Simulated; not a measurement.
Z-matrix (Å, degrees):
```
Ge
Ge 1 2.4593
Ge 1 2.4593 2 108.62
Ge 3 2.4577 1 110.31 2 -60.99
H 4 1.5597 3 108.61 1 -179.57
Ge 4 2.4526 5 110.36 3 -123.58
H 6 1.5525 4 112.37 5 50.42
H 6 1.5596 7 107.92 4 118.31
Ge 4 2.4542 5 110.20 3 122.17
H 9 1.5529 4 112.31 5 -49.89
H 9 1.5598 10 107.89 4 -118.34
Ge 6 2.4545 7 112.28 8 118.09
H 12 1.5623 6 109.66 7 -50.90
Ge 12 2.4536 13 109.76 6 113.87
H 14 1.5529 12 112.21 13 50.76
H 14 1.5597 15 107.91 12 118.24
Ge 14 2.4539 15 112.45 16 118.34
H 17 1.5623 14 109.66 15 -51.16
H 7 2.1552 6 134.06 8 -179.69
Ge 19 1.5507 7 133.22 6 1.02
H 20 1.5584 19 108.52 7 -179.26
Ge 20 2.4575 19 112.37 7 -60.82
Cl 22 2.2218 20 108.85 19 -49.64
Ge 22 2.4575 23 108.85 3 -123.23
H 24 1.5507 22 112.37 23 49.64
H 24 1.5584 25 108.52 22 118.44
H 25 2.1552 24 133.22 26 179.26
Ge 27 1.5525 25 134.06 24 -1.02
H 28 1.5596 27 107.92 25 179.69
Ge 28 2.4526 27 112.37 25 -61.99
H 30 1.5597 28 110.36 27 -50.42
Ge 30 2.4542 31 110.20 3 -122.17
H 32 1.5529 30 112.31 31 49.89
H 32 1.5598 33 107.89 10 -179.84
Ge 28 2.4545 27 112.28 25 61.60
H 35 1.5623 28 109.66 27 50.90
Ge 35 2.4536 36 109.76 28 -113.87
H 37 1.5529 35 112.21 36 -50.76
H 37 1.5597 38 107.91 35 -118.24
Ge 37 2.4539 38 112.45 39 -118.34
H 40 1.5623 37 109.66 38 51.16
Ge 20 2.4590 19 113.28 7 60.54
H 42 1.5622 20 109.48 19 51.59
Ge 42 2.4546 43 109.63 20 -113.25
H 44 1.5524 42 112.08 43 -51.04
H 44 1.5597 45 107.98 42 -118.31
Ge 44 2.4546 45 112.08 46 -118.31
H 47 1.5622 44 109.63 45 51.04
Ge 1 2.4602 2 109.69 40 59.76
Ge 1 2.4602 2 109.69 40 -179.63
Ge 2 2.4604 1 109.09 3 180.00
H 51 1.5622 2 108.76 1 -180.00
Ge 51 2.4540 52 109.70 2 123.28
H 53 1.5528 51 112.40 52 -50.59
H 53 1.5598 54 107.91 38 179.13
Ge 51 2.4540 52 109.70 2 -123.28
H 56 1.5528 51 112.40 52 50.59
H 56 1.5598 57 107.91 15 -179.13
Ge 56 2.4545 57 112.43 15 -61.04
H 59 1.5622 56 109.74 57 -50.73
Ge 59 2.4543 60 109.68 50 -123.26
H 61 1.5529 59 112.41 60 50.52
H 61 1.5599 62 107.86 45 -180.00
Ge 61 2.4543 62 112.41 45 -61.88
H 64 1.5622 61 109.68 62 -50.52
```
Charge 0, spin multiplicity 1.

### Question
Give the HOMO–LUMO gap, total energy, HOMO, vertical ionisation energy (Delta-SCF) and dipole moment at the level PBE-D3(BJ)/def2-SVP.

### Answer

```
Quantity                                        Result
--------------------------------------  --------------
HOMO–LUMO gap                                  3.57 eV
total energy                            -60698.2459 Ha
HOMO                                          -5.92 eV
vertical ionisation energy (Delta-SCF)         7.24 eV
dipole moment                                   1.97 D
```
